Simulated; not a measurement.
Program: an electronic-structure code. Geometries: PBE0-D4/def2-TZVP. ΔE: electronic, gas phase. CCSD(T)/CBS is the MP2 limit (def2-TZVPP, def2-QZVPP) plus CCSD(T) − MP2 in def2-TZVPP, frozen cores. DFT in def2-TZVPP. For Br outer-core shells are correlated without core-valence functions, which leaves a few kJ/mol of doubt a bond. Scalar relativity is left out up to krypton. Each species was taken in one conformer, which may not be the lowest.

Reaction (formal exchange of groups at the Si–B bond): `BB[SiH3]` + `OC(Cl)Br` → `OC([SiH3])Br` + `BBCl`

```
             level  ΔE (eV)
           LC-ωPBE    -1.38
CCSD(T)/def2-TZVPP    -1.46
```

What does CCSD(T)/CBS give? (Estimate.)

Computed: -1.45 eV. The listed levels differ from it by 0.07, -0.01 eV.

What do rigid-rotor, harmonic-oscillator terms from PBE0-D4/def2-TZVP frequencies (298.15 K, 1 bar) make of the CCSD(T)/CBS value? (An estimate is asked.)

The calculation gave: ΔZPE = +0.03 eV, ΔH = -1.43 eV, ΔS = -12 J/(mol·K), ΔG = -1.39 eV.

Largest T1 diagnostic among the species: 0.015.

In def2-TZVPP, CCSD(T) changes the Hartree–Fock value by +0.15 eV (the triples alone add +0.02 eV) and MP2 changes it by +0.08 eV. From PBE to PBE0 (25 % exact exchange), in def2-TZVPP and without D4, ΔE moves by −0.10 eV. Leaving LDA and LC-ωPBE aside and taking each functional with its dispersion term where it has one, the values, not all of them listed here, spread over 0.28 eV, from BHLYP-D4 to PBE-D4. LDA lies +0.05 eV from PBE without D4.

CCSD(T)/CBS has its own doubt, a few kJ/mol and more with outer-core shells, so smaller differences from it don't rank the levels.

Wall times of runs on species here (6 to 9 atoms): PBE-D4/def2-TZVPP single point (4 runs), 1.4 to 2.8 s each; PBE0-D4/def2-TZVPP single point (4 runs), 1.4 to 3.8 s each; PBE0-D4/def2-TZVP relaxation (4 runs), 14 to 29 s each; PBE0-D4/def2-TZVP vibrational analysis (4 runs), 34 s to 2.1 min each. They ran on 2 to 4 threads of various Arm Neoverse and Intel Xeon processors. The hosts were shared, so the times are rough. The program was a development build.
